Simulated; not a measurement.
`CC(F)C(F)F` + `C[O][Ga]([OH])[SH]` → `C[O][Ga]([SH])[O]C` + `FCC(F)F`  (substitution at a C–C bond)

Gas-phase electronic energies from the program, PBE0-D4/def2-TZVP geometries. CCSD(T)/CBS adds triple-zeta CCSD(T) − MP2 to the extrapolated MP2 energy (def2 sets, frozen cores). DFT in def2-TZVPP. For Ga outer-core shells are correlated without core-valence functions, which leaves a few kJ/mol of doubt a bond. Scalar relativity is left out up to krypton. One conformer a species, not always the lowest.

| level | ΔE (kcal/mol) |
| --- | --- |
| PBE-D4 | 18.6 |
| CCSD(T)/def2-TZVPP | 19.3 |

(1) What does CCSD(T)/CBS give? (An estimate is asked.)

Largest T1 diagnostic among the species: 0.014.

Answers

(1) The program gave: +20.0 kcal/mol. The listed levels differ from it by -1.4, -0.7 kcal/mol.

In def2-TZVPP, CCSD(T) changes the Hartree–Fock value by +2.6 kcal/mol (the triples alone add +0.2 kcal/mol) and MP2 changes it by +3.8 kcal/mol.

CCSD(T)/CBS has its own doubt, a few kJ/mol and more with outer-core shells, so smaller differences from it don't rank the levels.

Wall times of runs on species here: PBE0-D4/def2-TZVP vibrational analysis (2 runs), 59 s to 3.2 min each. They ran on 2 to 4 threads of Arm Neoverse V1 (where recorded). Some shared hosts; development build.
